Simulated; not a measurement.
Ionisation ladder of radium, from Ra LXVII to Ra LXXXVIII. Each ion is in the ground configuration listed by NIST, and IE = E(next ion) - E(this ion), with E = 0 for the bare nucleus. Method: scalar-relativistic Kohn-Sham, r2SCAN, spin-polarised, spherical densities, finite nucleus; open shells are filled with parallel spins first (spin-orbit coupling, left out, can overturn this in heavy ions); meta-GGA in the generalised Kohn-Sham scheme; Fermi nuclear charge, rms radius 5.7211 fm; computed with a radial shooting solver on a logarithmic mesh with Libxc functionals.

species,configuration,E (hartree),"IE, Delta-SCF (eV)",-e(HOMO) (eV),HOMO,<r> HOMO (bohr),"IE, NIST (eV)",kind,error (eV)
Ra LXVII,[Ar] 3d4,-20352.1716,7655.5,7577.0,3d up,0.136,7720,theory,-64.5
Ra LXVIII,[Ar] 3d3,-20070.8379,7821.2,7742.5,3d up,0.135,7890,theory,-68.8
Ra LXIX,[Ar] 3d2,-19783.4141,7987.3,7908.4,3d up,0.135,8080,theory,-92.7
Ra LXX,[Ar] 3d1,-19489.8865,8153.5,8074.7,3d up,0.134,8250,theory,-96.5
Ra LXXI,[Ar],-19190.2515,8968.4,8901.2,3p,0.149,8730,theory,+238.4
Ra LXXII,[Ne] 3s2 3p5,-18860.6693,9113.7,9047.1,3p down,0.149,8880,theory,+233.7
Ra LXXIII,[Ne] 3s2 3p4,-18525.7458,9255.5,9191.1,3p down,0.148,9040,theory,+215.5
Ra LXXIV,[Ne] 3s2 3p3,-18185.6130,9459.3,9389.8,3p up,0.148,9200,theory,+259.3
Ra LXXV,[Ne] 3s2 3p2,-17837.9892,9607.5,9538.5,3p up,0.147,10190,theory,-582.5
Ra LXXVI,[Ne] 3s2 3p1,-17484.9196,9752.1,9685.3,3p up,0.146,10360,theory,-607.9
Ra LXXVII,[Ne] 3s2,-17126.5376,10746.6,10693.6,3s,0.146,10720,theory,+26.6
Ra LXXVIII,[Ne] 3s1,-16731.6057,10914.3,10860.6,3s up,0.146,10890,theory,+24.3
Ra LXXIX,[Ne],-16330.5119,23788,23601,2p,0.0553,22900,theory,+888.4
Ra LXXX,[He] 2s2 2p5,-15456.3059,24183,23999,2p down,0.0551,23300,theory,+883.0
Ra LXXXI,[He] 2s2 2p4,-14567.5962,24566,24388,2p down,0.0548,23750,theory,+816.3
Ra LXXXII,[He] 2s2 2p3,-13664.8019,25134,24939,2p up,0.0544,24160,theory,+974.0
Ra LXXXIII,[He] 2s2 2p2,-12741.1429,25539,25347,2p up,0.0542,27830,theory,-2291.2
Ra LXXXIV,[He] 2s2 2p1,-11802.6080,25932,25746,2p up,0.0539,28370,theory,-2438.1
Ra LXXXV,[He] 2s2,-10849.6272,29126,28992,2s,0.0590,29050,theory,+75.6
Ra LXXXVI,[He] 2s1,-9779.2814,29550,29412,2s up,0.0588,29479.8,theory,+70.0
Ra LXXXVII,[He],-8693.3479,117378,116789,1s,0.0145,116853.5,theory,+524.7
Ra LXXXVIII,1s1,-4379.7789,119180,118585,1s up,0.0144,118930,theory,+250.4

Reference values: NIST Atomic Spectra Database (exp. = measured, semi-emp. = semi-empirical, theory = theoretical value adopted there). Errors are taken from the NIST values before rounding. The ionisation energy per charge of the ion left behind rises most, in proportion, at Ra LXXXVII ([He]), from 343.60 to 1349.2 eV. Open shells are spherical and high-spin; term and fine-structure splittings are not resolved. Spin-orbit splitting is averaged out at the scalar-relativistic level.

Cost: 22 timed runs behind this needed 0.03 to 0.15 s of wall time each (median 0.08 s), on one thread (processor not recorded).
